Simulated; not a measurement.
The numbers below are computed, except where a source is named.
All-electron atom: the sulfur ion S4+ in [Ne] 3s1 4s1 (not the ground configuration).

Code: a radial shooting solver on a logarithmic mesh with Libxc functionals. Model: non-relativistic Kohn-Sham, BLYP, spin-polarised, spherical densities, point nucleus; open shells are filled with parallel spins first.

Energy parts (hartree):
| part | energy |
|---|---|
| total | -392.48386 |
| kinetic | 392.09082 |
| electron-nucleus | -904.38758 |
| Hartree | 143.61549 |
| exchange-correlation | -23.80259 |

Orbitals (lengths in bohr, moments of r in powers of bohr):
orbital  occ.  eigenvalue (hartree)      <r^4>
1s up       1             -90.82894  0.0004168
1s down     1             -90.81478  0.0004168
2s up       1             -10.26174     0.1337
2s down     1             -10.24331     0.1328
2p up       3              -8.30062     0.1233
2p down     3              -8.28243     0.1219
3s up       1              -2.65617      8.216
3p up       0              -2.19098      11.15
3d up       0              -1.54860      18.11
4s up       1              -1.14370      148.4
4f up       0              -0.69382      249.9
5s up       0              -0.59875       1363

The highest occupied level is 4s up at -31.122 eV. The configuration is held as typed, so some empty levels lie below it. The density falls to 0.001 e/bohr^3 at r = 4.09 bohr. The electron density at the nucleus is 2678 e/bohr^3.

Timing: the run behind this took 0.12 s of wall time on one thread (processor not recorded).
